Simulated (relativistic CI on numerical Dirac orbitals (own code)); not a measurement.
# Fl XXII: q coefficients and field-shift factors

Calculated at this level of theory: Dirac-Coulomb-Breit CI, KLI orbitals optimised for each configuration, derivatives by finite differences, unscaled Slater integrals, QED left out (own radial code, finite nucleus).

CI space (outside the closed core [Rn]): 5f⁷.

With x = (α/α₀)² − 1 an excitation energy changes as ω = ω₀ + qx; K = 2q/ω₀ is the relative enhancement. Terms are leading LS components, so labels can repeat. The field-shift factor is F = δν/δ⟨r²⟩ for the transition from the lowest level.

Lowest level 5f⁷ ⁶P°7/2.

```csv
Level,ω₀ (cm⁻¹),q (cm⁻¹),K,F (GHz/fm²)
5f⁷ ⁸S°7/2,41920.9,47720,2.28,33.8
5f⁷ ⁴D°5/2,66979.5,47140,1.41,38.9
5f⁷ ⁴H°9/2,68412.0,44050,1.29,37.6
5f⁷ ⁴K°17/2,77051.9,44640,1.16,39.9
5f⁷ ⁴H°7/2,79595.5,58110,1.46,47.3
5f⁷ ⁴H°11/2,83087.0,47840,1.15,42.8
5f⁷ ⁶P°3/2,84704.5,58200,1.37,48.5
5f⁷ ⁴H°13/2,86927.7,47090,1.08,43.3
5f⁷ ⁴G°9/2,90974.3,48150,1.06,44.6
5f⁷ ⁴K°15/2,95177.0,53360,1.12,48.2
5f⁷ ⁴D°5/2,102780.5,55840,1.09,51.2
5f⁷ ⁶G°11/2,103556.7,49470,0.955,48
5f⁷ ⁴D°7/2,103890.9,85440,1.64,66.7
```

At this charge energies of transitions that change n are usually good to better than 1 %, and those within a shell (Δn = 0) to a few per cent. Terms inside the open d or f shell come out 10 to 20 % too wide with unscaled integrals.
